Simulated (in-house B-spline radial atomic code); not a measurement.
Checks on a self-consistent run for Mc2+, [Xe] 4f14 5d10 5f14 6s1 6p6 (6d3/2)4 (6d5/2)5 7s2 7p3. Computed with a B-spline radial code for spherical atoms: Dirac-Hartree-Fock, average of the jj configuration, Fermi nucleus of rms radius 6.10357 fm.

| orbital | q | ε (Eh) | <1/r> | <r²> | small-component weight |
| --- | --- | --- | --- | --- | --- |
| 1s1/2 | 2 | -7608.97876 | 199.459 | 0.000127872 | 0.22054 |
| 2s1/2 | 2 | -1576.84636 | 53.9793 | 0.0018046 | 0.054821 |
| 2p1/2 | 2 | -1538.01758 | 55.0687 | 0.00114452 | 0.05574 |
| 2p3/2 | 4 | -1072.95693 | 29.6744 | 0.00229015 | 0.041093 |
| 3s1/2 | 2 | -430.42880 | 18.7153 | 0.0120202 | 0.019281 |
| 3p1/2 | 2 | -411.13245 | 18.8689 | 0.0104327 | 0.019436 |
| 3p3/2 | 4 | -297.42116 | 12.1532 | 0.016386 | 0.01513 |
| 3d3/2 | 4 | -267.04308 | 12.0275 | 0.0119793 | 0.014985 |
| 3d5/2 | 6 | -248.41401 | 11.0887 | 0.0134735 | 0.01411 |
| 4s1/2 | 2 | -127.78602 | 7.89585 | 0.0540903 | 0.0075375 |
| 4p1/2 | 2 | -118.17598 | 7.85252 | 0.0522148 | 0.0074883 |
| 4p3/2 | 4 | -85.20738 | 5.62109 | 0.0755317 | 0.0059046 |
| 4d3/2 | 4 | -70.19390 | 5.44475 | 0.0713982 | 0.0056494 |
| 4d5/2 | 6 | -65.00680 | 5.10718 | 0.0779734 | 0.0053162 |
| 4f5/2 | 6 | -45.36897 | 4.88781 | 0.066073 | 0.004934 |
| 4f7/2 | 8 | -43.84800 | 4.76333 | 0.0689071 | 0.0047966 |
| 5s1/2 | 2 | -35.90826 | 3.61039 | 0.209794 | 0.0028363 |
| 5p1/2 | 2 | -31.48635 | 3.52179 | 0.215998 | 0.0027426 |
| 5p3/2 | 4 | -21.92522 | 2.68286 | 0.305174 | 0.0021188 |
| 5d3/2 | 4 | -15.36412 | 2.48096 | 0.340627 | 0.0018698 |
| 5d5/2 | 6 | -13.99818 | 2.34261 | 0.371745 | 0.0017376 |
| 5f5/2 | 6 | -6.02568 | 1.99844 | 0.482272 | 0.0013176 |
| 5f7/2 | 8 | -5.71740 | 1.94916 | 0.502953 | 0.0012693 |
| 6s1/2 | 1 | -8.40057 | 1.64226 | 0.849856 | 0.00090112 |
| 6p1/2 | 2 | -6.54113 | 1.54219 | 0.941961 | 0.00081211 |
| 6p3/2 | 4 | -4.25832 | 1.1719 | 1.41715 | 0.00054431 |
| 6d3/2 | 4 | -2.10064 | 0.966158 | 2.05419 | 0.00038306 |
| 6d5/2 | 5 | -1.88708 | 0.905328 | 2.3001 | 0.00034114 |
| 7s1/2 | 2 | -1.64418 | 0.691279 | 4.19475 | 0.00021141 |
| 7p1/2 | 1 | -1.18594 | 0.600034 | 5.34466 | 0.00015834 |
| 7p3/2 | 2 | -0.82733 | 0.452215 | 8.70867 | 9.3113e-05 |

Electron-electron repulsion V_ee = 17130.0438 hartree.

Question: What total energy follows from the eigenvalues?

Answer: The eigenvalues count the repulsion twice, so E = Σqε - V_ee = -33809.856 - 17130.044 = -50939.900 hartree; the run printed -50939.900.

Question: Does the Dirac virial theorem hold?

Answer: For a point nucleus E = -2c²Σq·w, with w the small-component weight. Here Σq·w = 1.3496 and c = 137.0360, so the ratio E/(-2c²Σq·w) is 1.004985; the finite nucleus accounts for the departure from 1.

Question: What diamagnetic shielding (Lamb formula) and susceptibility (Langevin formula) do the radii give?

Answer: σ = (α²/3)Σq<1/r> = 1245.22/(3·137.036²) = 22103 ppm, and χ = -0.79199×10⁻⁶·Σq<r²> = -58.86×10⁻⁶ cm³/mol with Σq<r²> = 74.324 bohr². Both are non-relativistic formulas without the paramagnetism of open shells; for so heavy an element the full relativistic shielding is larger by tens of per cent and can be twice as large.

Cost: the run behind this needed 3 s of wall time on one thread (processor not recorded).
